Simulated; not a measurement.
Program: an electronic-structure code.

The input (input.yaml):

```yaml
crystal:
  periodic: [false, false, false]
  atoms:
    - { symbol: W, position_ang: [-0.069102, -0.093352, -0.034046] }
    - { symbol: H, position_ang: [0.5193, 0.459983, 1.470684] }
    - { symbol: H, position_ang: [1.004417, -1.133334, 0.758175] }
    - { symbol: H, position_ang: [-1.151734, 0.839863, 0.870896] }
    - { symbol: H, position_ang: [-1.693149, -0.541185, -0.133635] }
    - { symbol: H, position_ang: [-0.380381, -1.743308, -0.203625] }
    - { symbol: F, position_ang: [0.54375, 0.66118, -1.592155] }
    - { symbol: Br, position_ang: [2.339953, 2.648649, 0.78863] }
    - { symbol: H, position_ang: [1.469444, 1.591704, 1.329075] }
basis:
  gaussian: { orbitals: def2-SVP }
hamiltonian:
  xc: pbe
  dispersion: d4
neb:
  order_check: false
  images: 9
  f_tol: 0.03
  max_iterations: 8
  final_atoms:
    - { symbol: W, position_ang: [0.31811854, 0.34985512, -0.15931625] }
    - { symbol: H, position_ang: [0.4806945, -0.16639988, 1.67291022] }
    - { symbol: H, position_ang: [1.56134336, -0.50758975, 0.6010383] }
    - { symbol: H, position_ang: [-0.56277411, 1.527891, 0.67546657] }
    - { symbol: H, position_ang: [-1.28766065, -0.07439719, 0.20933076] }
    - { symbol: H, position_ang: [-0.02481477, -1.28418646, 0.16725557] }
    - { symbol: F, position_ang: [0.21466735, 0.30604695, -2.01508816] }
    - { symbol: Br, position_ang: [2.0191999, 2.10328596, 0.4081561] }
  initial_path: idpp
```

Command:

```bash
$ dft run input.yaml --threads 2 --pin off --max-ram 3072MiB --backend cpu --events-out ev --progress --plain --runs-dir out
```

Q: What does the program answer?

A: The program refused the input.

```
Error: invalid value for `neb.final_atoms`: lists 8 atoms but crystal.atoms has 9 — the final endpoint must contain the same atoms in the same order
```

Cost: the PBE-D4/def2-SVP path search behind this (9 atoms in its input) lasted 0.03 s of wall time on 2 threads of Intel Xeon Platinum 8259CL (Skylake/Cascade Lake). The host was shared with other jobs. The program was a development build.
